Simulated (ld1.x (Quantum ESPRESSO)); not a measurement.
## Which change was made? (Rn, TM)

```
Element                 : Rn
Generator               : ld1.x (Quantum ESPRESSO) 7.5
Type                    : norm-conserving Troullier–Martins (Kleinman–Bylander form)
Functional              : PBE
Relativity              : fully relativistic
Frozen core             : [Xe] 4f14 5d10
Valence charge          : 8
Reference configuration : 6s2 6p4.5 (charge +1.5)
Partial waves           : 6s (bound): rc 1.65 bohr; 6p (bound): rc 1.80 bohr; 6d channel at 0.45 Ry: rc 1.65 bohr
Local potential         : the d channel
Core correction         : a·sin(br)/r model core inside 1.55 bohr
```

Open shells are filled in proportion to 2j + 1 (rel_dist='average').

Cutoffs, loose and tight: the cutoffs (Ry, on a coarse ladder) from which the occupation-weighted sum of valence levels, in a spherical-Bessel basis at the reference potential, stays within 10 and 1 mRy of its value at 400 Ry. They do not see the model core or the augmentation charge, which bear on the density cutoff. Test errors are all-electron minus pseudo excitation energies from the reference, over the configurations 6s2 6p6; 6s2 6p5; 6s2 6p4; 6s2 6p2; 6s1 6p6; 6s2 6p3; 6s2 6p5.5; variants that change the core or the reference have their own tests.

The base gives: outcome: generated; cutoff, loose: 45 Ry; cutoff, tight: 80 Ry; bound ghosts: s, p3/2, p1/2; largest test error (meV): -117.

Problem. After one change the result is: outcome: generated; cutoff, loose: 50 Ry; cutoff, tight: 80 Ry; bound ghosts: s, p3/2, p1/2; largest test error (meV): -153. Which change was it?
A. reference 6s2 6p5
B. all radii but the core radius scaled by about 1.08 (s 1.78, p 1.94, d 1.78 bohr)
C. core [Kr] 4d10 4f14 5s2, valence charge 24; reference 5p6 5d10 6s2 6p4; waves now 5p (bound): rc 1.05 bohr; 5d (bound): rc 1.00 bohr; 5f channel at 0.3 Ry: rc 1.60 bohr; 6s (bound): rc 1.75 bohr; local potential the s channel; core correction none
D. scalar-relativistic
E. wave 6d channel at 0.45 Ry: rc 1.65 bohr becomes 6d channel at 0.45 Ry: rc 1.14 bohr

Solution. A. The others give: scalar-relativistic → outcome: generated; cutoff, loose: 45 Ry; cutoff, tight: 70 Ry; bound ghosts: s, p; largest test error (meV): -151 | wave 6d channel at 0.45 Ry: rc 1.65 bohr becomes 6d channel at 0.45 Ry: rc 1.14 bohr → outcome: generated; cutoff, loose: 40 Ry; cutoff, tight: 70 Ry; bound ghosts: s, p1/2, p3/2, d5/2 (extra level of the local part), d3/2 (extra level of the local part); largest test error (meV): -68 | core [Kr] 4d10 4f14 5s2, valence charge 24; reference 5p6 5d10 6s2 6p4; waves now 5p (bound): rc 1.05 bohr; 5d (bound): rc 1.00 bohr; 5f channel at 0.3 Ry: rc 1.60 bohr; 6s (bound): rc 1.75 bohr; local potential the s channel; core correction none → outcome: generated, misses its reference levels by 5.62 eV; cutoff, loose: 200 Ry; cutoff, tight: 300 Ry; bound ghosts: none; largest test error (meV): -8675 | all radii but the core radius scaled by about 1.08 (s 1.78, p 1.94, d 1.78 bohr) → outcome: generated; cutoff, loose: 35 Ry; cutoff, tight: 60 Ry; bound ghosts: s, p3/2, p1/2; largest test error (meV): -115.

Run times: 6 timed runs behind this needed 1.3 to 5.9 s of wall time each (median 1.7 s), on one thread (processor not recorded).
